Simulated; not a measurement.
cis-V(py)2Cl4 (C10H10Cl4N2V), relaxed as a doublet with UKS PBE-D4/def2-SVP, starting from the GFN2-xTB geometry. Force threshold 0.03 eV/Å.

Another isomer (doublet) lies 0.05 eV lower at PBE0-D4/def2-TZVP; other spin states weren't run for this one.

Start:

```xyz
27

C     1.192    0.420   -1.258
C     2.304    1.178   -1.586
C     2.118    2.398   -2.216
C     0.822    2.805   -2.488
C    -0.231    1.982   -2.116
C    -0.124   -0.179    1.773
C     0.524   -0.544    2.942
C     0.381   -1.842    3.406
C    -0.405   -2.717    2.675
C    -1.011   -2.264    1.513
Cl   -3.597   -1.565   -0.263
Cl   -2.788    0.145   -2.766
Cl   -0.736   -1.996   -1.628
Cl   -2.328    1.320    0.168
N    -0.050    0.812   -1.515
N    -0.875   -1.019    1.072
V    -1.884   -0.419   -0.893
H     1.302   -0.545   -0.779
H     3.294    0.815   -1.355
H     2.961    3.014   -2.490
H     0.624    3.744   -2.980
H    -1.256    2.269   -2.311
H    -0.047    0.831    1.390
H     1.124    0.177    3.475
H     0.868   -2.161    4.315
H    -0.551   -3.736    2.997
H    -1.631   -2.921    0.917
```

(1) Estimate the energy that the relaxation releases and the steps that it takes.

(2) Does the start keep its bonding and symmetry?

(3) Predict the relaxed structure.

## Answers

(1) 0.66 eV, in 6 steps; 25 s on 2 threads of AMD EPYC 7R13 on a shared host and a share (18 GiB) of an NVIDIA H100 80GB HBM3. No frequencies were taken in this run, so the end may be a saddle point.

(2) By distances, no bond broke or formed. The bond that changes most is Cl13–V17, from 2.08 to 2.25 Å (atoms count from 1). Point group C2 at the start, C2 at the end, both within 0.05 Å.

(3) 
```xyz
27

C     1.1793    0.3564   -1.2412
C     2.3098    1.1180   -1.5610
C     2.1335    2.3663   -2.1736
C     0.8282    2.8040   -2.4368
C    -0.2484    1.9902   -2.0657
C    -0.1370   -0.1219    1.7427
C     0.5289   -0.4833    2.9201
C     0.4113   -1.7996    3.3873
C    -0.3665   -2.7037    2.6511
C    -0.9826   -2.2667    1.4727
Cl   -3.6494   -1.6352   -0.2574
Cl   -2.8342    0.1900   -2.8294
Cl   -0.6768   -2.1357   -1.7033
Cl   -2.3990    1.4520    0.2348
N    -0.0760    0.7857   -1.4811
N    -0.8726   -0.9969    1.0277
V    -1.8996   -0.4230   -0.9053
H     1.2693   -0.6489   -0.8015
H     3.3118    0.7239   -1.3384
H     3.0009    2.9867   -2.4468
H     0.6341    3.7697   -2.9262
H    -1.2899    2.2921   -2.2444
H    -0.1116    0.9107    1.3619
H     1.1209    0.2680    3.4624
H     0.9138   -2.1146    4.3147
H    -0.5013   -3.7449    2.9788
H    -1.5968   -2.9392    0.8577
```
Bond lengths: 8 × C–C 1.40 Å; 4 × Cl–V 2.23 to 2.25 Å; 4 × C–N 1.35 Å; 2 × N–V 2.26 Å; 10 × C–H 1.10 Å.
